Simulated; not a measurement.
Two structures of CH9Cl3OSi2, closed shell, reached by relaxing down either side of one saddle point (PBE0-D4/def2-TZVP). Energies are electronic, without zero-point energy. Computed with an electronic-structure code (basis: def2-TZVPP and def2-QZVPP); correlated methods freeze the cores. Extrapolation: Hartree–Fock as exp(−7.88 √X), correlation as X^−2.97. First:

```
16
angstrom
Si -0.5111 -1.3679 0.1827
Si -1.0549 0.3298 1.7044
Cl -1.4459 -3.0892 0.8180
Cl 1.5421 -1.7180 0.3711
C -0.8840 -1.1290 -1.6118
H 1.0947 2.0751 -0.8057
Cl -0.0780 2.5083 -1.2343
H 2.3918 0.4559 -0.0256
O 2.5274 1.3956 -0.2118
H 0.0422 1.3257 1.7806
H -1.2200 -0.3176 3.0322
H -2.3247 0.9869 1.3052
H -1.9622 -1.0127 -1.7469
H -0.3916 -0.2319 -1.9915
H -0.5502 -1.9996 -2.1804
H 2.8243 1.7883 0.6135
```

Second:

```
16
angstrom
Si 0.1210 -0.8543 -1.5744
Si -0.6615 1.3786 2.7300
Cl 0.3908 -1.6876 0.2740
Cl 1.8598 -1.0128 -2.6103
C -1.2649 -1.6841 -2.4533
H 2.0342 1.5205 0.2628
Cl -0.2942 1.1301 -1.3051
H 0.3811 0.3660 3.0279
O 2.7520 1.0383 0.6808
H -0.0911 2.4453 1.8705
H -1.1505 1.9742 3.9990
H -1.7939 0.7282 2.0231
H -2.1861 -1.5862 -1.8757
H -1.4096 -1.2269 -3.4342
H -1.0389 -2.7440 -2.5862
H 2.3518 0.2148 0.9710
```

Problem. Which bonds change from the first to the second?

Solution. CH₆Cl₂Si₂ ([CH3][Si]([SiH3])([Cl])[Cl]) + HCl + H₂O → CH₃Cl₃Si ([CH3][Si]([Cl])([Cl])[Cl]) + SiH₄ + H₂O; bonds formed: Si1–Cl7, Si2–H8, H6–O9; bonds broken: Si1–Si2, H6–Cl7, H8–O9.

Problem. Give the saddle point's structure and its height above each. (An estimate is asked for; the value comes from the calculation.)

Solution. Computed: 2.087 eV above the first and 2.843 eV above the second (CCSD(T) at an estimated basis limit (MP2 extrapolated from triple and quadruple zeta, plus CCSD(T) − MP2 in triple zeta)).
```csv
atom,x (Å),y (Å),z (Å)
Si1,0.0695,-0.7669,-0.4987
Si2,-0.6102,0.5645,1.5356
Cl3,-0.4290,-2.3262,0.9270
Cl4,1.9385,-1.4595,-1.0179
C5,-1.2895,-1.1165,-1.7196
H6,1.9616,1.4282,-0.2011
Cl7,0.4307,1.3366,-1.5166
H8,1.0966,0.4943,0.8504
O9,2.1934,1.1298,0.7266
H10,-0.3971,2.0407,1.6264
H11,-0.4261,-0.0495,2.8688
H12,-1.9727,0.3493,0.9896
H13,-2.1888,-0.5664,-1.4338
H14,-0.9864,-0.7871,-2.7131
H15,-1.5146,-2.1831,-1.7151
H16,2.1242,1.9118,1.2914
```

The T1 diagnostic stays at or below 0.011.

Labels in which every atom is bracketed show which atoms are joined, not bond orders.

For scale, one of the runs: CCSD(T)/def2-TZVPP, 398 basis functions, launched by `dft run in.yaml --threads 4 --pin off --events-out ev --progress --plain --max-ram 66560MiB --backend cuda --devices 0, --max-vram 37GiB`. The run took 19 s on 4 CPU threads of an AMD EPYC 7R13 and a share of one NVIDIA H100 (shared host), with 1.7 GiB of host memory at its peak.
